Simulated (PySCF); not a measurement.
# From a computed spectrum to the compound

A species of 9 atoms with charge 2 has these harmonic modes (PBE0, small Gaussian bases with core potentials, PySCF 2.14.0):

```tsv
cm⁻¹	km/mol	symmetry
159	29.7	b1
259	0.0	a2
294	10.8	a1
347	7.9	b2
422	54.7	b1
494	33.4	b2
516	57.5	a1
842	13.9	b1
904	8.5	a1
1034	4.0	b1
1052	0.0	a2
1060	38.8	a1
1133	18.6	b2
1253	171.8	b2
1362	289.4	a1
1410	10.2	b2
1575	362.4	b2
1615	295.6	a1
3180	0.4	a1
3181	26.7	b2
3248	57.9	a1
```

Question: Which species is it, and in which structure?

Answer: [Pr(mal)]2+ (singlet in the valence; each metal's 4f electrons, 2 of them, lie in its core potential, out of spins and levels):
```xyz
9

Pr    0.0000    0.0000   -0.8562
O     1.3096    0.0000    0.8317
O    -1.3096    0.0000    0.8317
C     1.2188    0.0000    2.1285
C    -1.2188    0.0000    2.1285
C     0.0000    0.0000    2.8028
H     2.1739    0.0000    2.6764
H    -2.1739    0.0000    2.6764
H     0.0000    0.0000    3.8952
```
Ideal gas at 298.15 K and 1 bar: S = 337.3 J/(mol K), Cp = 90.3 J/(mol K), H − H(0 K) = 17.5 kJ/mol (rigid rotor, harmonic modes, spin degeneracy alone, that of the 4f electrons in the core included). An lcecp potential fixes the number of 4f electrons, so in runs with it no electron can move into or out of that shell.
 Other answers can fit too; this one was computed.

Timing: the PySCF run behind this (9 atoms in its input) took 2 min (wall time) on 2 threads of Arm Neoverse V2. The host was shared with other jobs.
